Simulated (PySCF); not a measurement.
A species of formula C6H10O has this rotational fingerprint, computed with PBE0/pcSseg-1 in PySCF (dipole) on a GFN2-xTB geometry, gas phase:

```
Rotational constants : A = 3365, B = 3021, C = 1658 MHz
Dipole components    : |μa| = 0.44 D, |μb| = 0.98 D, |μc| = 0.01 D
Inertial defect      : -12.57 u·Å²
κ                    : 0.60
```

Question: Which structure is it? (One computed conformer of each.)
A. `CC1=C(C)OCC1`
B. `[CH3:1][CH2:2][C:3]1=[CH:4][CH2:5][CH2:6][O:7]1` with C1–C2–C3–C4 98°
C. `[CH2:1]=[C:2]1[CH2:3][CH:4]([CH2:5][OH:6])[CH2:7]1` with C3–C4–C5–O6 -78°, C4–C5–O6–H 55°
D. `[CH3:1][C@H:2]1[CH:3]=[CH:4][O:5][CH2:6][CH2:7]1` with C1–C2–C3–C4 139°, C3–C4–O5–C6 9°, C4–O5–C6–C7 -42°, O5–C6–C7–C2 62°

Answer: A. It is CC1=C(C)OCC1, an asymmetric top. The candidates at the same level (rigid rotor, commonest isotopes):

| SMILES | A (MHz) | B (MHz) | C (MHz) | μa (D) | μb (D) | μc (D) | Δ (u·Å²) | point group | rotor |
| --- | --- | --- | --- | --- | --- | --- | --- | --- | --- |
| CCC1=CCCO1 | 5925 | 1839 | 1595 | 0.43 | 0.66 | 0.23 | -43.27 | C1 | asymmetric top |
| C=C1CC(CO)C1 | 7594 | 1455 | 1311 | 1.20 | 0.40 | 0.13 | -28.45 | C1 | near-prolate asymmetric top |
| C[C@H]1C=COCC1 | 4965 | 2350 | 1735 | 0.97 | 0.78 | 0.40 | -25.57 | C1 | asymmetric top |
| CC1=C(C)OCC1 | 3365 | 3021 | 1658 | 0.44 | 0.98 | 0.01 | -12.57 | near Cs | asymmetric top |

`C=C1CC(CO)C1` has A 126 % too high; `C[C@H]1C=COCC1` has A 48 % too high; `CCC1=CCCO1` has A 76 % too high. No structure here is proved a minimum.

Run times: 4 timed runs behind this (PBE0/pcSseg-1 NMR shielding; inputs of 17 atoms) took 21 to 25 s of wall time each, on one thread of Arm Neoverse V1 or Intel Xeon Platinum 8488C (where recorded). Some hosts were shared, so the times are rough.
